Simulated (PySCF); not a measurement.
## Distorted geometries of Dy(HCS2)3

Dy(HCS2)3 (singlet in the valence; each metal's 4f electrons, 9 of them, lie in its core potential, out of spins and levels). PySCF 2.14.0, RKS BP86, Dy lcecp-1-SVP with ECP55, S def2-SVP, C def2-SVP, H def2-SVP; non-relativistic Hamiltonian with scalar-relativistic core potentials where named; density fitting; no spin-orbit coupling. Relaxed geometry:

```xyz
13

Dy    0.0000    0.0000    0.0000
S     2.3489   -0.6093    1.4068
S     2.3489    0.6093   -1.4068
C     3.0918    0.0000    0.0000
H     4.2031    0.0000    0.0000
S    -0.6468    2.3388    1.4068
S    -1.7021    1.7296   -1.4068
C    -1.5459    2.6776    0.0000
H    -2.1015    3.6400    0.0000
S    -1.7021   -1.7296    1.4068
S    -0.6468   -2.3388   -1.4068
C    -1.5459   -2.6776    0.0000
H    -2.1015   -3.6399    0.0000
```

Order these distorted geometries by energy above the relaxed one, lowest first.
A.
```xyz
13

Dy   -0.1346    0.0591   -0.1530
S     2.3430   -0.6321    1.3999
S     2.2970    0.5425   -1.4648
C     3.0785   -0.0275    0.0862
H     4.2864    0.0423    0.0883
S    -0.6251    2.2571    1.4506
S    -1.5963    1.8394   -1.3964
C    -1.4741    2.7450    0.0829
H    -2.1600    3.6111    0.0351
S    -1.6934   -1.7126    1.4108
S    -0.5630   -2.3075   -1.4388
C    -1.5766   -2.7168    0.0113
H    -2.1819   -3.6999   -0.1122
```
B.
```xyz
13

Dy    0.0091   -0.0093   -0.0264
S     2.3281   -0.5752    1.4339
S     2.3693    0.5826   -1.3643
C     3.0746    0.0012    0.0686
H     4.1753   -0.0248    0.0264
S    -0.6222    2.3361    1.4334
S    -1.6904    1.7460   -1.4145
C    -1.5751    2.7109   -0.0237
H    -2.0983    3.6425   -0.0209
S    -1.7083   -1.7123    1.4129
S    -0.6380   -2.3671   -1.4758
C    -1.5237   -2.6679   -0.0495
H    -2.1004   -3.6626    0.0000
```
C.
```xyz
13

Dy    0.1182    0.0172   -0.0161
S     2.2922   -0.5599    1.4142
S     2.3251    0.5706   -1.3882
C     3.0455   -0.0328    0.0589
H     4.1849    0.0004    0.0155
S    -0.6731    2.2979    1.4629
S    -1.7419    1.7261   -1.3782
C    -1.4940    2.7288    0.0414
H    -2.0935    3.6523    0.0800
S    -1.6382   -1.7354    1.3307
S    -0.6199   -2.2930   -1.5114
C    -1.5616   -2.7180    0.0471
H    -2.1440   -3.6543   -0.1568
```

B (0.22 eV), C (0.69 eV), A (0.78 eV).

Which forces (eV/Å) act in the one that lies 0.69 eV up?


```
Dy  -1.55 -0.04 -0.71
S   -0.05 -0.91  2.16
S    0.60  0.11 -0.29
C    1.55  0.97 -1.94
H   -0.81 -0.19  0.24
S    0.28  0.09 -0.04
S    0.49  0.73  1.00
C   -0.64 -1.37 -0.72
H    0.08  0.40 -0.12
S   -0.44  0.61  2.05
S   -0.87 -0.35  2.12
C    1.23 -0.30 -4.43
H    0.12  0.27  0.69
```
Forces carry noise of the integration grid, about 0.01 to 0.03 eV/Å.

An lcecp potential fixes the number of 4f electrons, so in runs with it no electron can move into or out of that shell.

Cost: 3 timed runs behind this (inputs of 13 atoms) needed 13 s to 2.7 min of wall time each, on 4 threads of Intel Xeon Platinum 8488C (Sapphire Rapids). The hosts were shared with other jobs.
